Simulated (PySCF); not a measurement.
Finite-field polarisability of C (carbon, neutral)

[He] 2s2 2p2, high-spin 3P determinant. Calculation: PySCF 2.14, in aug-cc-pwCVQZ; no relativity, point nucleus. Frozen: 1s2. Energy changes in a uniform field (μhartree):

| axis | F (au) | HF | MP2 | CCSD | CCSD(T) |
| --- | --- | --- | --- | --- | --- |
| x | 0.0043 | -100.840 | -89.631 | -94.633 | -95.294 |
| x | 0.0086 | -403.431 | -358.835 | -378.707 | -381.348 |
| y | 0.004 | -100.086 | -98.952 | -99.121 | -99.733 |
| y | 0.008 | -400.704 | -396.261 | -396.967 | -399.435 |

By symmetry the remaining axis equals y.

Q: Derive α along x at CCSD(T) from the two fields.

A: With ΔE = −αF²/2 − γF⁴/24, α = −(16 ΔE(F) − ΔE(2F))/(6F²) = 10.31 bohr³.

Q: And the mean polarisability at each level?

A: The components xx, yy, zz at CCSD(T) are 10.31, 12.46, 12.46, the third axis being equal by symmetry to one of the two computed. Means: HF 11.97, MP2 11.47, CCSD 11.67, CCSD(T) 11.74 bohr³. Reference: 11.3 ± 0.4 bohr³ (recommended; Schwerdtfeger and Nagle, table of static dipole polarizabilities (2023 update)).

Timing: the PySCF run behind this took 1.8 min (wall time) on 2 threads of Intel Xeon 6975P-C. The host was shared with other jobs. Work shared with other runs, such as the integrals, isn't counted.
